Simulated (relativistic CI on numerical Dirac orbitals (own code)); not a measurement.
## What each ingredient does to the levels of No35+

Base calculation: Dirac-Coulomb-Breit CI, separate exchange-only KLI orbitals for each configuration, QED by a radiative potential, unscaled Slater integrals.

Configurations in the expansion (outside the closed core [Kr] 4d10): 4f14 5s2 5p5, 4f14 5s 5p6, 4f14 5s2 5p4 5d, 4f14 5s2 5p4 5f, 4f14 5s 5p5 5d, 4f14 5s2 5p4 5g, 4f14 5s 5p5 5f, 4f13 5s2 5p6, 4f14 5p6 5d, 4f14 5s2 5p4 6s, 4f14 5s2 5p3 5d 5f, 4f14 5s 5p4 5d2, 4f14 5s 5p5 5g. Double excitations out of closed p, d and f shells are left out; levels of such configurations are missing from the list, as are those of other unlisted configurations, and high levels can miss mixing partners.

The lowest level and the first level of each name with at least 55 % of one term (blank where a level has no safe partner in the second run):

| Level | Base (eV) | Shift (eV) |
| --- | --- | --- |
| 4f14 5s2 5p5 2P°_3/2 | 0.000 | 0.000 |
| 4f14 5s2 5p5 2P°_1/2 | 136.534 | +0.106 |
| 4f14 5s2 5p4 5d 2D_3/2 | 139.724 | -0.161 |
| 4f14 5s2 5p4 5d 4F_9/2 | 154.309 | +0.701 |
| 4f14 5s2 5p4 5d 2P_1/2 | 157.065 | +0.581 |
| 4f14 5s 5p6 2S_1/2 | 228.969 | +1.165 |
| 4f14 5s2 5p4 5d 4D_1/2 | 261.833 | +1.353 |
| 4f14 5s2 5p4 5d 2G_7/2 | 269.285 | +0.606 |
| 4f14 5s2 5p4 5d 2G_9/2 | 292.506 | +0.659 |
| 4f14 5s2 5p4 5f 4D°_1/2 | 329.331 | +0.332 |
| 4f14 5s2 5p4 5f 4G°_11/2 | 335.494 | +0.190 |
| 4f14 5s 5p5 5d 4P°_1/2 | 357.718 | +1.153 |
| 4f14 5s 5p5 5d 4P°_3/2 | 362.127 | +0.746 |
| 4f14 5s 5p5 5d 2P°_1/2 | 376.273 | -0.767 |
| 4f14 5s 5p5 5d 2F°_5/2 | 377.434 | -0.871 |
| 4f14 5s 5p5 5d 4F°_9/2 | 383.546 | +0.860 |
| 4f14 5s2 5p4 6s 4P_5/2 | 383.758 | +0.053 |
| 4f14 5s2 5p4 6s 2P_3/2 | 385.982 | -0.171 |
| 4f14 5s 5p5 5d 4D°_7/2 | 390.226 | +0.204 |
| 4f14 5s2 5p4 6s 2S_1/2 | 391.812 | -0.741 |
| 4f14 5s 5p5 5d 2F°_7/2 | 399.427 | -0.663 |
| 4f14 5s 5p5 5d 2P°_3/2 | 412.429 | -1.929 |

At this charge energies of transitions that change n are usually good to better than 1 %, and those within a shell (Δn = 0) to a few per cent.

Task: One thing was changed in a second run, which moved the levels as shown. Which?
A. QED terms removed
B. valence Slater integrals scaled by 0.9
C. Breit term removed
D. configuration mixing switched off
E. one mean potential for all configurations

Result: B. Valence Slater integrals scaled by 0.9. Scaling acts on the splittings between terms and on the mixing, and leaves the fine structure of pure LS terms nearly alone; in jj coupling it moves the levels of one term differently.

LS names give the leading component of a level, which can be under half, so a name can repeat, a term be missing and a line seem to break the LS rules.

Time and hardware: of two timed runs behind this, the shorter needed 0.88 s of wall time and the longer 0.89 s, on one thread of Intel Xeon 6975P-C (Granite Rapids). The hosts were shared with other jobs.
